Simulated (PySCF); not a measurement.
C₃H₇BO₂, SMILES OCB1CCO1.

Coordinates come from a B3LYP-D3(BJ)/def2-SVP optimisation. The structure was generated by enumeration, and PubChem lists no compound with its InChIKey, so it may never have been made. Other conformers were not sampled.

Two levels are set side by side: PBE/def2-TZVP (PySCF) and PBE0/def2-TZVP (PySCF). Same geometry, gas phase. Differences are taken from unrounded values.

```
quantity                      PBE0    PBE  PBE minus PBE0
---------------------------  -----  -----  --------------
orbital gap (eV)              7.76   5.11           -2.65
highest occupied level (eV)  -7.54  -5.91            1.62
lowest empty level (eV)       0.22  -0.81           -1.03
dipole moment (D)             2.91   2.77           -0.14
mean polarisability (bohr³)   54.3   56.7             2.4
```

Without exact exchange PBE keeps part of each electron's self-repulsion, which lifts occupied levels and narrows the gap. Loosely held outer electrons make PBE densities more polarisable. Differences between two approximate levels are no errors against the true value.

Rough cost on one machine, each run with all the roots and properties that it gave: PBE0 against PBE within a factor of 2.
